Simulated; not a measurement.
Results of a calculation; reference values are marked as such.
Species: P XIV. Configuration: 2s2 (not the ground configuration).

Code: a radial shooting solver on a logarithmic mesh with Libxc functionals. Model: scalar-relativistic Kohn-Sham, PW91, spin-polarised, spherical densities, finite nucleus; Fermi nuclear charge, rms radius 3.1889 fm.

Energy parts (eV):
total: -1481.570
kinetic: 1486.962
electron-nucleus: -3023.038
Hartree: 121.551
exchange-correlation: -67.045

Orbitals (lengths in bohr, moments of r in powers of bohr; r(90%) holds 90 % of the orbital's charge):
| orbital | occ. | eigenvalue (eV) | <r> | r(90%) | <1/r> | <r^2> |
|---|---|---|---|---|---|---|
| 2s | 2 | -689.4466 | 0.4042 | 0.616 | 3.703 | 0.1909 |

The highest occupied level is 2s at -689.45 eV. Summed over all electrons, <r^2> = 0.3817 bohr^2, which gives a Langevin (diamagnetic) susceptibility term of -0.302 x 10^-6 cm^3/mol. The electron density at the nucleus is 286 e/bohr^3 (large components only).

Time and hardware: the calculation behind this took 0.75 s of wall time on one thread of Arm Neoverse N1. The host was shared with other jobs, which can slow a run.
